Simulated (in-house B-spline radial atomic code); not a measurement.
**The plutonium ion Pu⁺: [Rn] (5f7/2)6 11s1 (an excited or competing configuration)**

Level of theory: Dirac-Hartree-Fock, average of the jj configuration, Fermi nucleus of rms radius 5.8948 fm; calculated with an all-electron radial atomic-structure program (B-spline basis).

Z_r = [3n² - l(l+1)]/(2<r>); Z_e = n√(-2ε); the last column is Slater's effective charge. Values are occupation-weighted means over j. An effective charge above Z reflects the relativistic contraction of the inner shells.

| shell | electrons | ε (eV) | <r> (bohr) | Z_r | Z_e | Slater |
| --- | --- | --- | --- | --- | --- | --- |
| 1s | 2 | -122700 | 0.01323 | 113.41 | 94.96 | 93.70 |
| 2s | 2 | -23306 | 0.05468 | 109.74 | 82.78 | 89.85 |
| 2p | 6 | -19622 | 0.05117 | 97.71 | 75.95 | 89.85 |
| 3s | 2 | -6018.6 | 0.1424 | 94.83 | 63.10 | 82.75 |
| 3p | 6 | -4970.9 | 0.1462 | 85.51 | 57.34 | 82.75 |
| 3d | 10 | -3919.4 | 0.1348 | 77.91 | 50.92 | 72.85 |
| 4s | 2 | -1607 | 0.3089 | 77.69 | 43.47 | 66.25 |
| 4p | 6 | -1254.8 | 0.3308 | 69.53 | 38.41 | 66.25 |
| 4d | 10 | -858.25 | 0.3452 | 60.83 | 31.77 | 54.85 |
| 4f | 14 | -464.31 | 0.3403 | 52.90 | 23.37 | 43.45 |
| 5s | 2 | -382.76 | 0.6443 | 58.21 | 26.52 | 36.35 |
| 5p | 6 | -268.73 | 0.7194 | 50.73 | 22.22 | 36.35 |
| 5d | 10 | -133.76 | 0.8481 | 40.68 | 15.68 | 22.85 |
| 6s | 2 | -71.127 | 1.445 | 37.37 | 13.72 | 11.15 |
| 6p | 6 | -40.956 | 1.755 | 30.20 | 10.41 | 11.15 |
| 5f | 6 | -19.612 | 1.369 | 23.02 | 6.00 | 14.25 |
| 11s | 1 | -1.3558 | 30.19 | 6.01 | 3.47 | 2.00 |

The least bound orbital is 11s1/2 at -1.356 eV, and it is also the most diffuse (<r> = 30.19 bohr).

For the 1s electron the small component carries 13.4 % of the norm, the zero-frequency Breit interaction raises the level by 551 eV, self-energy by 382.3 eV, and vacuum polarisation lowers it by 98.31 eV.

Run time: the calculation behind this took 4.5 s of wall time on one thread (processor not recorded).
